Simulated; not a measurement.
Program: an electronic-structure code. Geometries: PBE0-D4/def2-TZVP. ΔE: electronic, gas phase. CCSD(T)/CBS adds triple-zeta CCSD(T) − MP2 to the extrapolated MP2 energy (def2 sets, frozen cores). This one scheme is used for every species. DFT in def2-TZVPP. B3LYP here is the variant with VWN-RPA as its local correlation; programs differ in this. HSE06 is defined as in plane-wave codes. Each species was taken in one conformer, which may not be the lowest. Close contacts that the SMILES don't draw, and that count in the energies: Cl···B 2.18 Å in `[AlH2][BH]CCl`.

Consider the substitution at a C–O bond: `OC[BH][AlH2]` + HCl → `[AlH2][BH]CCl` + H₂O.

`OC[BH][AlH2]`:

```xyz
10

O     1.234    0.409   -1.947
C     0.423    0.617   -0.807
B     0.123   -0.668    0.011
Al   -1.053   -0.740    1.781
H     1.368    1.251   -2.390
H     0.874    1.353   -0.115
H    -0.552    1.067   -1.078
H     0.598   -1.695   -0.400
H    -0.391   -0.584    3.223
H    -2.624   -1.009    1.722
```

HCl:

Z-matrix (Å, degrees):
```
Cl
H 1 1.279
```

`[AlH2][BH]CCl`:

Z-matrix (Å, degrees):
```
B
C 1 1.566
Cl 1 2.181 2 55.4
Al 1 2.119 2 126.0 3 -93.4
H 1 1.201 2 113.9 3 90.0
H 2 1.087 1 120.4 3 -104.4
H 2 1.086 1 122.0 3 103.8
H 4 1.595 1 123.2 2 79.6
H 4 1.597 1 120.2 2 -101.7
```

H₂O:

Cartesian coordinates in Å:
```
O -0.276 0.017 -0.274
H 0.666 0.158 -0.386
H -0.390 -0.175 0.660
```

```csv
level,ΔE (kJ/mol),difference from CCSD(T)/CBS
LDA (SPW92),-42.4,1.9
PBE-D4,-43.7,0.6
revPBE-D4,-45.2,-0.9
r2SCAN-D4,-39.9,4.4
B97M-V,-31.8,12.5
PBE0-D4,-41.6,2.7
B3LYP-D4,-33.3,11.0
r2SCAN0-D4,-39.8,4.5
HSE06-D4,-41.8,2.5
BHLYP-D4,-29.4,14.9
CAM-B3LYP-D4,-27.3,17.0
ωB97X-V,-32.1,12.2
B2PLYP,-35.6,8.7
PBE-QIDH,-43.6,0.7
PBE,-40.5,3.8
revPBE,-38.4,5.9
BLYP,-28.1,16.2
r2SCAN,-39.4,4.9
B3LYP,-27.8,16.5
r2SCANh,-39.3,5.0
r2SCAN0,-39.0,5.3
HSE06,-39.2,5.1
BHLYP,-24.1,20.2
CAM-B3LYP,-24.3,20.0
LC-ωPBE,-32.7,11.6
RPA@PBE/def2-TZVPP,-39.9,4.4
HF/def2-SVP,-0.9,43.4
MP2/def2-SVP,-32.7,11.6
CCSD/def2-SVP,-21.5,22.8
CCSD(T)/def2-SVP,-26.1,18.2
HF/def2-TZVPP,-11.0,33.3
MP2/def2-TZVPP,-50.6,-6.3
SCS-MP2/def2-TZVPP,-41.5,2.8
CCSD/def2-TZVPP,-33.1,11.2
CCSD(T)/def2-TZVPP,-39.7,4.6
HF/def2-QZVPP,-10.9,33.4
MP2/def2-QZVPP,-53.2,-8.9
HF/CBS(def2),-10.8,33.5
MP2/CBS(def2),-55.2,-10.9
CCSD/CBS(def2),-37.7,6.6
CCSD(T)/CBS,-44.3,0
```

Largest T1 diagnostic among the species: 0.012.

In def2-TZVPP, CCSD(T) changes the Hartree–Fock value by −28.7 kJ/mol (the triples alone add −6.6 kJ/mol) and MP2 changes it by −39.6 kJ/mol. From BLYP to BHLYP (50 % exact exchange), in def2-TZVPP and without D4, ΔE moves by +4.1 kJ/mol.

CCSD(T)/CBS has its own doubt, a few kJ/mol and more with outer-core shells, so smaller differences from it don't rank the levels.

Wall times of runs on species here (2 to 10 atoms): CCSD(T)/def2-QZVPP single point (2 runs), 0.95 to 1.4 s each; PBE-D4/def2-TZVPP single point (4 runs), 0.25 to 3.6 s each; CAM-B3LYP-D4/def2-TZVPP single point (4 runs), 0.25 to 6 s each; LC-wPBE/def2-TZVPP single point (2 runs), 3.3 to 4.2 s each; MP2/def2-QZVPP single point (2 runs), 26 to 33 s each; PBE0-D4/def2-TZVP vibrational analysis (4 runs), 0.8 s to 2.7 min each. They ran on 2 threads of Arm Neoverse V1 or Arm Neoverse V2 (where recorded). Some hosts were shared with other jobs. The program was a development build.
